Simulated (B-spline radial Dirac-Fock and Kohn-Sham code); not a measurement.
## Ionisation of each subshell: No⁴³⁺

System: No⁴³⁺, [Kr] 4d10 4f13; nuclear rms radius 5.8989 fm (A = 259).

The run's input, task.json:

```json
{"items": [{
  "Z": 102,
  "q": 43,
  "cfg": [[1, 0, 2], [2, 0, 2], [2, 1, 6], [3, 0, 2], [3, 1, 6], [3, 2, 10], [4, 0, 2], [4, 1, 6], [4, 2, 10], [4, 3, 13]],
  "A": 259,
  "rrms": 5.8989,
  "do": ["binding"]
}]}
```

Run with: `python xray_run.py task.json out`

Method: multi-electron Dirac-Fock with separately optimised hole states, Breit and Lamb-shift corrections added in first order. Computed with a B-spline atomic structure program. The model has no electron correlation. Energies are counted from the vacuum level.

All terms are in eV, carry their sign (relaxation lowers the binding energy) and add up to the binding energy; ⟨r⟩ is the mean radius of the orbital in the initial state.

```
subshell  −ε (Koopmans)  relaxation    Gaunt  retardation      QED  binding energy  ⟨r⟩ (bohr)
      1s       152056.1      -92.33  -766.57        74.44  -372.29        150899.4       0.012
      2s        31104.8      -47.00   -99.87         8.16   -66.30         30899.8       0.048
   2p1/2        30145.8      -53.50  -166.28        14.21    -9.13         29931.2       0.038
   2p3/2        23646.7      -45.23   -98.96        25.04    -9.57         23518.0       0.050
      3s         9362.4      -20.05   -21.80         1.96   -15.63          9306.9       0.125
   3p1/2         8923.2      -21.77   -35.16         2.46    -2.71          8866.0       0.117
   3p3/2         7364.1      -17.71   -20.66         5.44    -2.80          7328.4       0.137
   3d3/2         6692.5      -21.31   -16.16         1.75     0.85          6657.7       0.118
   3d5/2         6399.0      -20.03   -11.77         1.89     0.17          6369.2       0.123
      4s         3656.0       -4.30    -6.33         0.63    -4.51          3641.5       0.266
   4p1/2         3450.1       -4.58    -9.80         0.73    -0.75          3435.7       0.263
   4p3/2         3001.9       -3.24    -5.55         1.57    -0.81          2993.9       0.298
   4d3/2         2680.6       -3.68    -3.90         0.43     0.21          2673.6       0.289
   4d5/2         2599.7       -3.28    -2.75         0.49     0.02          2594.2       0.299
      4f         2172.5       -4.10    -1.01         0.10     0.17          2167.6       0.281
```

For the deepest level, K (1s), the Breit terms make up -0.459 % of the binding energy, QED -0.247 % and orbital relaxation -0.061 %.

Spin-orbit splittings: 2p 6413.2 eV, 3p 1537.7 eV, 3d 288.5 eV, 4p 441.8 eV, 4d 79.48 eV.

Going to the tabulated ground configuration of the next ion removes an electron from N6,7 (4f), computed at 2167.6 eV. NIST lists 2010 ± 100 eV as the ionisation energy of this species (theoretical), -157.64 eV from the computed value. Where a p, d or f shell is open in either ion the computed value averages over both j values and all terms, while the table refers to the lowest levels; that difference holds spin-orbit splitting (largest in heavy or highly charged ions), term energies where several electrons share open shells, and correlation, and it can reach 10 % or more.
